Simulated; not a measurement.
Input (RPA@PBE/cc-pV(Q+d)Z): A basis named .json is the Basis Set Exchange file of that set.

Input:
```yaml
crystal:
  periodic: [false, false, false]
  atoms:
    - {symbol: Si, position_ang: [-0.00674366, -0.19492723, 0.00764285]}
    - {symbol: Cl, position_ang: [2.30743074, 0.06672930, 0.07200120]}
    - {symbol: Cl, position_ang: [-2.29751271, 0.21995399, -0.08324168]}
    - {symbol: H, position_ang: [-0.07602845, -1.02381537, 1.24471350]}
    - {symbol: H, position_ang: [0.00183316, -1.12081928, -1.16062514]}
basis:
  gaussian:
    orbitals: cc-pV_Q+d_Z.json
hamiltonian:
  xc: pbe
total_charge: -1
magnetization: {spin_polarized: true, initial_magnetization: 1}
correlation: {method: rpa, electrons: outside_noble_gas}
```

Output:

```
WARN dft: RAYON_NUM_THREADS=1 ignored (pool sized by the plan → 1); use --threads N
Functional definition: PBE
integrals: 0.73 GiB planned
1524 factors; integrals over basis functions are off by at most 6.7e-4 eV
mean field: 1.39 GiB planned
mean field evaluation 1: about -32944.8794 eV, gradient 1.3e1 eV
mean field evaluation 2: about -32944.8759 eV, gradient 1.3e1 eV
mean field evaluation 4: about -32945.8885 eV, gradient 3.7e0 eV
mean field evaluation 8: about -32945.9569 eV, gradient 9.8e-2 eV
mean field evaluation 16: about -32945.9569 eV, gradient 2.0e-5 eV
mean field -32945.95692965 eV, -1210.7415855931 hartree, gradient 4.1e-6 eV, S^2 0.752521; 0 other end points of the search recorded, 0 dependent functions left out
15 core orbitals not correlated
reference -32904.54725870 eV, -1209.2198082540 hartree; 11, 10 occupied and 226, 227 virtual orbitals, 1524 factors
Total energy: -32931.28734817 eV, -1210.2024884169 hartree
```
